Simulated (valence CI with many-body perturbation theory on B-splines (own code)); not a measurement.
## Which ion has this spectrum?

A relativistic CI+MBPT calculation for an atom or ion with 49 electrons gives these levels (eV):

```tsv
J	Parity	E	g
9/2	odd	0.000	0.81
3/2	odd	7.543	0.79
5/2	odd	12.308	0.79
11/2	odd	15.686	0.97
9/2	odd	19.757	0.99
13/2	odd	22.129	1.01
5/2	odd	22.514	0.99
3/2	odd	22.782	1.29
7/2	odd	22.929	0.99
15/2	odd	25.789	1.03
7/2	odd	26.199	1.06
1/2	odd	28.639	0.25
5/2	odd	28.754	1.10
3/2	odd	28.786	1.05
```

The energies are calculated, and their last digits are not significant.

(1) Which is it?
A. Am46+
B. Pu45+
C. Np44+
D. Cf49+

Results:

(1) A. Am46+, ground level (4f5/2^3) J=9/2.

The calculation behind this needed 1.8 min of wall time on one thread of Intel Xeon at 2.3 GHz. The host was shared, so the time is rough.
